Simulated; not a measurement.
Consider the hydrogenolysis of the Si–C bond: `BN([SiH](C)C)[SiH](C)C` + H₂ → `BN([SiH2]C)[SiH](C)C` + CH₄.

Computed with an electronic-structure code on PBE0-D4/def2-TZVP structures; ΔE is electronic, products minus reactants. CCSD(T)/CBS is the MP2 limit (def2-TZVPP, def2-QZVPP) plus CCSD(T) − MP2 in def2-TZVPP, frozen cores. This one scheme is used for every species. Functionals use def2-TZVPP. B3LYP here is the variant with VWN-RPA as its local correlation; programs differ in this. Each species was taken in one conformer, which may not be the lowest.

(1) Is it downhill or uphill in electronic energy at CCSD(T)/CBS, and by how much? (Best estimate.)

(2) What do these levels give: revPBE-D4, PBE0-D4, r2SCANh-D4, PBE, revPBE, B3LYP, BHLYP, CCSD/def2-SVP, SCS-MP2/def2-TZVPP, CCSD/def2-TZVPP, HF/CBS(def2), CCSD/CBS(def2)? (An estimate is asked.)

Largest T1 diagnostic among the species: 0.011.

Answers

(1) The calculation gave: Downhill: ΔE = -23.2 kJ/mol.

(2) The program gave: revPBE-D4 -17.0, PBE0-D4 -24.6, r2SCANh-D4 -23.2, PBE -30.9, revPBE -37.1, B3LYP -41.1, BHLYP -42.4, CCSD/def2-SVP -41.8, SCS-MP2/def2-TZVPP -28.0, CCSD/def2-TZVPP -30.4, HF/CBS(def2) -54.6, CCSD/CBS(def2) -28.3 kJ/mol.

At CCSD(T), def2-SVP lies −14.9 kJ/mol from the extrapolated value and def2-TZVPP −2.2 kJ/mol. Leaving LDA and LC-ωPBE aside and taking each functional with its dispersion term where it has one, the values, not all of them listed here, spread over 16.7 kJ/mol, from B2PLYP to revPBE-D4. LDA lies +12.1 kJ/mol from PBE without D4.

Wall-clock times of runs on species here (2 to 24 atoms): PBE0-D4/def2-TZVP vibrational analysis (2 runs), 0.15 to 1.7 s each on 2 threads; PBE0-D4/def2-TZVP relaxation (4 runs), 0.15 to 52 s each on 2 to 4 threads, plus one NVIDIA H100 GPU for 2 of the runs. The processor was AMD EPYC 7R13 (where recorded). Some hosts and some GPUs were shared, so the times are rough. The program was a development build.
